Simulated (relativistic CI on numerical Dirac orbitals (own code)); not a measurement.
# Forbidden transitions in Ra⁸⁶⁺

Calculated at this level of theory: Dirac-Coulomb-Breit CI, orbitals from a KLI potential per configuration, a model potential for QED, unscaled Slater integrals (own radial code, finite nucleus).

CI space: 1s², 1s2s, 1s2p, 1s3s, 1s3p, 1s3d, 1s4s, 1s4p, 1s4d, 1s4f, 1s5s, 1s5p, 1s5d, 1s5f, 1s5g, 1s6s, 1s6p, 1s6d, 2s². Levels of other configurations are missing.

| λ vac (Å) | Lower | Upper | Type | A (s⁻¹) | gf | Branching (%) |
| --- | --- | --- | --- | --- | --- | --- |
| 0.1088 | 1s² ¹S0 [1] | 1s6d ¹D2 [59] | E2 | 4.21e+13 | 3.73e-04 | 8.0 |
| 0.1088 | 1s² ¹S0 [1] | 1s6d ³D2 [55] | E2 | 3.42e+13 | 3.03e-04 | 5.6 |
| 0.1088 | 1s² ¹S0 [1] | 1s6p ³P°2 [54] | M2 | 6.99e+12 | 6.20e-05 | 2.8 |
| 0.1090 | 1s² ¹S0 [1] | 1s6s ³S1 [50] | M1 | 4.19e+12 | 2.24e-05 | 2.0 |
| 0.1100 | 1s² ¹S0 [1] | 1s5d ¹D2 [43] | E2 | 6.91e+13 | 6.27e-04 | 7.7 |
| 0.1101 | 1s² ¹S0 [1] | 1s5d ³D2 [37] | E2 | 5.66e+13 | 5.14e-04 | 5.4 |
| 0.1101 | 1s² ¹S0 [1] | 1s5p ³P°2 [36] | M2 | 1.20e+13 | 1.09e-04 | 3.0 |
| 0.1103 | 1s² ¹S0 [1] | 1s5s ³S1 [32] | M1 | 7.18e+12 | 3.93e-05 | 2.2 |
| 0.1124 | 1s² ¹S0 [1] | 1s4d ¹D2 [29] | E2 | 1.21e+14 | 1.15e-03 | 7.1 |
| 0.1125 | 1s² ¹S0 [1] | 1s4d ³D2 [23] | E2 | 1.01e+14 | 9.55e-04 | 5.1 |
| 0.1125 | 1s² ¹S0 [1] | 1s4p ³P°2 [22] | M2 | 2.30e+13 | 2.19e-04 | 3.5 |
| 0.1130 | 1s² ¹S0 [1] | 1s4s ³S1 [18] | M1 | 1.37e+13 | 7.85e-05 | 2.6 |
| 0.1178 | 1s² ¹S0 [1] | 1s3d ¹D2 [17] | E2 | 2.08e+14 | 2.17e-03 | 5.4 |
| 0.1181 | 1s² ¹S0 [1] | 1s3d ³D2 [13] | E2 | 1.76e+14 | 1.84e-03 | 3.9 |
| 0.1181 | 1s² ¹S0 [1] | 1s3p ³P°2 [12] | M2 | 5.19e+13 | 5.43e-04 | 4.9 |
| 0.1193 | 1s² ¹S0 [1] | 1s3s ³S1 [8] | M1 | 2.98e+13 | 1.91e-04 | 3.6 |
| 0.1372 | 1s² ¹S0 [1] | 1s2p ³P°2 [6] | M2 | 1.43e+14 | 2.02e-03 | 73.3 |
| 0.1430 | 1s² ¹S0 [1] | 1s2s ³S1 [2] | M1 | 7.22e+13 | 6.64e-04 | 100.0 |
| 0.4804 | 1s2p ³P°1 [3] | 1s5f ³F°3 [41] | E2 | 1.37e+13 | 3.31e-03 | 3.0 |
| 0.5286 | 1s2p ³P°1 [3] | 1s4f ³F°3 [27] | E2 | 1.97e+13 | 5.76e-03 | 2.3 |
| 0.5557 | 1s2p ³P°2 [6] | 1s5f ³F°4 [45] | E2 | 1.65e+13 | 6.86e-03 | 3.9 |
| 0.5572 | 1s2p ¹P°1 [7] | 1s5f ¹F°3 [47] | E2 | 1.40e+13 | 4.56e-03 | 3.3 |
| 0.6203 | 1s2p ³P°2 [6] | 1s4f ³F°4 [30] | E2 | 2.44e+13 | 1.27e-02 | 3.0 |
| 0.6222 | 1s2p ¹P°1 [7] | 1s4f ¹F°3 [31] | E2 | 2.08e+13 | 8.47e-03 | 2.6 |

Terms are leading LS components. Brackets give the number of a level in order of energy, since labels repeat. The list gives strong lines, with weight on those to low levels, among the lowest 59 of 60 levels, so that lines to higher ones, which can be the strongest, are missing. Levels whose partners in the same complex of configurations lie outside the list can be far off, and so can their lines. Rates are taken at the computed energies, electric ones in the length gauge.

At this charge energies of transitions that change n are usually good to better than 1 %, and those within a shell (Δn = 0) to a few per cent.

LS names give the leading component of a level, which can be under half, so a name can repeat, a term be missing and a line seem to break the LS rules.

Cost: a run of the calculation behind this took 2.4 s on one thread (processor not recorded).
